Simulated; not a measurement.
Species: Cs+. Configuration: [Xe]. Method: non-relativistic Kohn-Sham, LDA (Slater exchange, Perdew-Wang correlation), spin-polarised, spherical densities, point nucleus; relativity is left out, which matters for an element this heavy; computed with a radial shooting solver on a logarithmic mesh with Libxc functionals.

Normalised radial functions P(r) = r R(r), r in bohr:

```
   r/bohr * 5p (the largest magnitude, 0.781, reaches the edge; | marks zero)
 0.001052                             *
 0.001392                             *
 0.001841                             *
 0.002456                             *
  0.00325                             *
 0.004334                             *
 0.005735                             *
 0.007588                             *
  0.01012                             |*
  0.01339                             |*
  0.01786                             | *
  0.02363                             |  *
  0.03127                             |   *
   0.0417                             |    *
  0.05518                             |     *
  0.07359                             |     *
  0.09737                             |  *
   0.1288                           * |
   0.1718                      *      |
   0.2274                    *        |
   0.3032                        *    |
   0.4012                             |    *
   0.5309                             |            *
   0.7081                             |          *
   0.9369                           * |
     1.25           *                 |
    1.653  *                          |
    2.188    *                        |
    2.918             *               |
     3.86                      *      |
    5.149                           * |
    6.813                             *
```

5p: eigenvalue -18.797 eV, 3 radial nodes at r = 0.118, 0.350, 0.904 bohr, <r> = 2.09 bohr, 90 % of the charge inside 3.08 bohr.

Time and hardware: the calculation behind this needed 0.31 s of wall time on one thread (processor not recorded).
